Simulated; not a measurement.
Molecular dynamics of C$_{2}$H$_{5}$NOSi

The input (input.yaml):

```yaml
crystal:
  periodic: [false, false, false]
  atoms:
    - { symbol: O, position_ang: [-0.293767, 1.446038, -1.709812] }
    - { symbol: C, position_ang: [-0.097919, 0.454823, -0.726949] }
    - { symbol: C, position_ang: [0.447878, -0.802495, -0.822115] }
    - { symbol: Si, position_ang: [0.188016, -1.021797, 0.982949] }
    - { symbol: "N", position_ang: [-0.632448, 0.624006, 0.672773] }
    - { symbol: H, position_ang: [-0.861108, 2.140187, -1.187387] }
    - { symbol: H, position_ang: [0.776245, -1.351841, -1.709333] }
    - { symbol: H, position_ang: [-0.71973, -2.04235, 1.499465] }
    - { symbol: H, position_ang: [1.343926, -0.915629, 1.872354] }
    - { symbol: H, position_ang: [-0.068094, 1.417757, 1.130955] }
magnetization:
  spin_polarized: true
basis:
  gaussian: { orbitals: STO-3G }
hamiltonian:
  xc: pbe
md:
  timestep: 1.0
  n_steps: 100
  ensemble: nvt_nose_hoover
  temperature: 300.0
  initial_velocities: maxwell_boltzmann
  seed: 116386
  nose_hoover: { tau: 100.0, chain_length: 3 }
```

Launched with:

```bash
$ dft run input.yaml --threads 1 --pin off --max-ram 2048MiB --backend cpu --events-out ev --progress --plain --runs-dir out
```

It starts from a relaxed structure.

Output, in part (one step line in 2, the closing report, with atoms numbered from 0):

```
md step     0: t =     0.00 fs  T =   300.0 K  F+E_penalty+E_count = -13392.68508195 eV  E_kin = 0.310224 eV  conserved = -13392.37485795 eV  (25 SCF iters)
md step     2: t =     2.00 fs  T =   171.7 K  F+E_penalty+E_count = -13392.54066965 eV  E_kin = 0.177528 eV  conserved = -13392.36315043 eV  (31 SCF iters)
md step     4: t =     4.00 fs  T =   166.8 K  F+E_penalty+E_count = -13392.53984167 eV  E_kin = 0.172492 eV  conserved = -13392.36741248 eV  (31 SCF iters)
md step     6: t =     6.00 fs  T =   153.5 K  F+E_penalty+E_count = -13392.52941102 eV  E_kin = 0.158742 eV  conserved = -13392.37085773 eV  (31 SCF iters)
md step     8: t =     8.00 fs  T =    49.1 K  F+E_penalty+E_count = -13392.41238483 eV  E_kin = 0.050801 eV  conserved = -13392.36187048 eV  (32 SCF iters)
md step    10: t =    10.00 fs  T =   121.2 K  F+E_penalty+E_count = -13392.49611004 eV  E_kin = 0.125281 eV  conserved = -13392.37127755 eV  (31 SCF iters)
md step    12: t =    12.00 fs  T =    88.6 K  F+E_penalty+E_count = -13392.45470113 eV  E_kin = 0.091613 eV  conserved = -13392.36377822 eV  (31 SCF iters)
md step    14: t =    14.00 fs  T =   159.2 K  F+E_penalty+E_count = -13392.53232397 eV  E_kin = 0.164674 eV  conserved = -13392.36868749 eV  (31 SCF iters)
md step    16: t =    16.00 fs  T =   170.0 K  F+E_penalty+E_count = -13392.54269148 eV  E_kin = 0.175810 eV  conserved = -13392.36849281 eV  (27 SCF iters)
md step    18: t =    18.00 fs  T =   164.5 K  F+E_penalty+E_count = -13392.53254190 eV  E_kin = 0.170150 eV  conserved = -13392.36458110 eV  (31 SCF iters)
md step    20: t =    20.00 fs  T =   213.6 K  F+E_penalty+E_count = -13392.58955610 eV  E_kin = 0.220896 eV  conserved = -13392.37166142 eV  (31 SCF iters)
md step    22: t =    22.00 fs  T =   117.9 K  F+E_penalty+E_count = -13392.48118875 eV  E_kin = 0.121881 eV  conserved = -13392.36301118 eV  (31 SCF iters)
md step    24: t =    24.00 fs  T =   173.4 K  F+E_penalty+E_count = -13392.54281717 eV  E_kin = 0.179273 eV  conserved = -13392.36791297 eV  (31 SCF iters)
md step    26: t =    26.00 fs  T =   185.4 K  F+E_penalty+E_count = -13392.55623984 eV  E_kin = 0.191706 eV  conserved = -13392.36989829 eV  (31 SCF iters)
md step    28: t =    28.00 fs  T =   146.3 K  F+E_penalty+E_count = -13392.50969938 eV  E_kin = 0.151240 eV  conserved = -13392.36468088 eV  (31 SCF iters)
md step    30: t =    30.00 fs  T =   181.6 K  F+E_penalty+E_count = -13392.55033259 eV  E_kin = 0.187786 eV  conserved = -13392.36980856 eV  (30 SCF iters)
md step    32: t =    32.00 fs  T =   120.5 K  F+E_penalty+E_count = -13392.48164712 eV  E_kin = 0.124603 eV  conserved = -13392.36524560 eV  (31 SCF iters)
md step    34: t =    34.00 fs  T =   129.3 K  F+E_penalty+E_count = -13392.49251453 eV  E_kin = 0.133710 eV  conserved = -13392.36785219 eV  (27 SCF iters)
md step    36: t =    36.00 fs  T =    96.2 K  F+E_penalty+E_count = -13392.45550771 eV  E_kin = 0.099485 eV  conserved = -13392.36594437 eV  (30 SCF iters)
md step    38: t =    38.00 fs  T =   142.1 K  F+E_penalty+E_count = -13392.50483177 eV  E_kin = 0.146901 eV  conserved = -13392.36869709 eV  (31 SCF iters)
md step    40: t =    40.00 fs  T =   157.3 K  F+E_penalty+E_count = -13392.51773438 eV  E_kin = 0.162610 eV  conserved = -13392.36728396 eV  (31 SCF iters)
md step    42: t =    42.00 fs  T =   135.9 K  F+E_penalty+E_count = -13392.49158625 eV  E_kin = 0.140532 eV  conserved = -13392.36443498 eV  (31 SCF iters)
md step    44: t =    44.00 fs  T =   226.1 K  F+E_penalty+E_count = -13392.58853329 eV  E_kin = 0.233801 eV  conserved = -13392.36981316 eV  (31 SCF iters)
md step    46: t =    46.00 fs  T =   185.0 K  F+E_penalty+E_count = -13392.54000300 eV  E_kin = 0.191345 eV  conserved = -13392.36584981 eV  (31 SCF iters)
md step    48: t =    48.00 fs  T =   179.1 K  F+E_penalty+E_count = -13392.53437784 eV  E_kin = 0.185179 eV  conserved = -13392.36809407 eV  (31 SCF iters)
md step    50: t =    50.00 fs  T =   177.9 K  F+E_penalty+E_count = -13392.52998307 eV  E_kin = 0.183920 eV  conserved = -13392.36691578 eV  (31 SCF iters)
md step    52: t =    52.00 fs  T =   135.9 K  F+E_penalty+E_count = -13392.48332240 eV  E_kin = 0.140490 eV  conserved = -13392.36535351 eV  (28 SCF iters)
md step    54: t =    54.00 fs  T =   152.7 K  F+E_penalty+E_count = -13392.50148869 eV  E_kin = 0.157922 eV  conserved = -13392.36769293 eV  (31 SCF iters)
md step    56: t =    56.00 fs  T =   127.0 K  F+E_penalty+E_count = -13392.47054788 eV  E_kin = 0.131327 eV  conserved = -13392.36506548 eV  (31 SCF iters)
md step    58: t =    58.00 fs  T =   164.9 K  F+E_penalty+E_count = -13392.51192838 eV  E_kin = 0.170489 eV  conserved = -13392.36896859 eV  (31 SCF iters)
md step    60: t =    60.00 fs  T =   154.8 K  F+E_penalty+E_count = -13392.49685823 eV  E_kin = 0.160082 eV  conserved = -13392.36648272 eV  (31 SCF iters)
md step    62: t =    62.00 fs  T =   123.5 K  F+E_penalty+E_count = -13392.45977289 eV  E_kin = 0.127729 eV  conserved = -13392.36348739 eV  (31 SCF iters)
md step    64: t =    64.00 fs  T =   203.6 K  F+E_penalty+E_count = -13392.54660565 eV  E_kin = 0.210578 eV  conserved = -13392.36969822 eV  (30 SCF iters)
md step    66: t =    66.00 fs  T =   151.7 K  F+E_penalty+E_count = -13392.48503986 eV  E_kin = 0.156886 eV  conserved = -13392.36448361 eV  (31 SCF iters)
md step    68: t =    68.00 fs  T =   170.7 K  F+E_penalty+E_count = -13392.50601448 eV  E_kin = 0.176514 eV  conserved = -13392.36794979 eV  (31 SCF iters)
md step    70: t =    70.00 fs  T =   191.8 K  F+E_penalty+E_count = -13392.52459379 eV  E_kin = 0.198379 eV  conserved = -13392.36751456 eV  (30 SCF iters)
md step    72: t =    72.00 fs  T =   147.5 K  F+E_penalty+E_count = -13392.47226449 eV  E_kin = 0.152554 eV  conserved = -13392.36351688 eV  (31 SCF iters)
md step    74: t =    74.00 fs  T =   200.1 K  F+E_penalty+E_count = -13392.52896816 eV  E_kin = 0.206962 eV  conserved = -13392.36846596 eV  (30 SCF iters)
md step    76: t =    76.00 fs  T =   185.9 K  F+E_penalty+E_count = -13392.50618369 eV  E_kin = 0.192227 eV  conserved = -13392.36355594 eV  (30 SCF iters)
md step    78: t =    78.00 fs  T =   233.6 K  F+E_penalty+E_count = -13392.55888001 eV  E_kin = 0.241601 eV  conserved = -13392.37017280 eV  (31 SCF iters)
md step    80: t =    80.00 fs  T =   183.7 K  F+E_penalty+E_count = -13392.49844593 eV  E_kin = 0.189963 eV  conserved = -13392.36489318 eV  (30 SCF iters)
md step    82: t =    82.00 fs  T =   153.1 K  F+E_penalty+E_count = -13392.46326762 eV  E_kin = 0.158295 eV  conserved = -13392.36401842 eV  (31 SCF iters)
md step    84: t =    84.00 fs  T =   182.5 K  F+E_penalty+E_count = -13392.49625592 eV  E_kin = 0.188708 eV  conserved = -13392.36946492 eV  (31 SCF iters)
md step    86: t =    86.00 fs  T =   101.1 K  F+E_penalty+E_count = -13392.40139654 eV  E_kin = 0.104506 eV  conserved = -13392.36123274 eV  (31 SCF iters)
md step    88: t =    88.00 fs  T =   156.0 K  F+E_penalty+E_count = -13392.46299400 eV  E_kin = 0.161336 eV  conserved = -13392.36810250 eV  (31 SCF iters)
md step    90: t =    90.00 fs  T =   166.7 K  F+E_penalty+E_count = -13392.46868977 eV  E_kin = 0.172367 eV  conserved = -13392.36570880 eV  (27 SCF iters)
md step    92: t =    92.00 fs  T =   162.2 K  F+E_penalty+E_count = -13392.45816029 eV  E_kin = 0.167742 eV  conserved = -13392.36262675 eV  (31 SCF iters)
md step    94: t =    94.00 fs  T =   245.9 K  F+E_penalty+E_count = -13392.54741612 eV  E_kin = 0.254246 eV  conserved = -13392.36900305 eV  (31 SCF iters)
md step    96: t =    96.00 fs  T =   223.3 K  F+E_penalty+E_count = -13392.51374244 eV  E_kin = 0.230878 eV  conserved = -13392.36296239 eV  (31 SCF iters)
md step    98: t =    98.00 fs  T =   247.9 K  F+E_penalty+E_count = -13392.53958578 eV  E_kin = 0.256362 eV  conserved = -13392.36741873 eV  (30 SCF iters)
md step   100: t =   100.00 fs  T =   208.2 K  F+E_penalty+E_count = -13392.49209572 eV  E_kin = 0.215269 eV  conserved = -13392.36513356 eV  (26 SCF iters)
Total energy: -13392.49211762 eV, -492.1650075654 hartree
Atom 0 at    -0.298878     1.445312    -1.703422 Å, force     0.483074    -0.366787    -0.706678 eV/Å
Atom 1 at    -0.086241     0.459152    -0.726808 Å, force    -0.339010    -0.020168    -0.218843 eV/Å
Atom 2 at     0.446091    -0.804311    -0.806352 Å, force     0.116987     0.012800    -0.610334 eV/Å
Atom 3 at     0.190288    -1.018158     0.977659 Å, force    -0.345549    -1.516737     1.062510 eV/Å
Atom 4 at    -0.650540     0.634542     0.663335 Å, force     1.498823     1.476536     1.435980 eV/Å
Atom 5 at    -0.880161     2.149563    -1.235173 Å, force    -0.231072     0.130716     0.518447 eV/Å
Atom 6 at     0.752485    -1.383183    -1.684241 Å, force     0.067746     0.118114    -0.016186 eV/Å
Atom 7 at    -0.646008    -2.164673     1.501573 Å, force     0.293577     1.005985    -0.498399 eV/Å
Atom 8 at     1.360936    -1.040272     1.875713 Å, force    -0.153366     0.412392    -0.237809 eV/Å
Atom 9 at     0.035351     1.420455     1.135795 Å, force    -1.391211    -1.252850    -0.728689 eV/Å
Dipole moment:     0.093849     0.192153     0.222796 e Å
```

All steps were run. The conserved energy stayed within 1.4 meV per atom of its start (net change 0.97 meV per atom), so the integration is sound. The mean temperature of the second half is 42 % below the set value. A run of 0.1 ps of so small a system gives no equilibrium averages. Limits of this set-up: minimal basis.

The same pairs are bonded in the first frame and the last. Pairs count as bonded within 1.25 times the sum of covalent radii (0.12 Å more for H–H).

Last frame:

```xyz
10
Properties=species:S:1:pos:R:3
O -0.299 1.445 -1.703
C -0.086 0.459 -0.727
C 0.446 -0.804 -0.806
Si 0.190 -1.018 0.978
N -0.650 0.634 0.663
H -0.880 2.150 -1.235
H 0.752 -1.383 -1.684
H -0.646 -2.165 1.502
H 1.361 -1.040 1.876
H 0.035 1.421 1.136
```

Run time: 7.7 min on 1 thread of Arm Neoverse N1, on a shared host, peak memory 0.11 GiB.
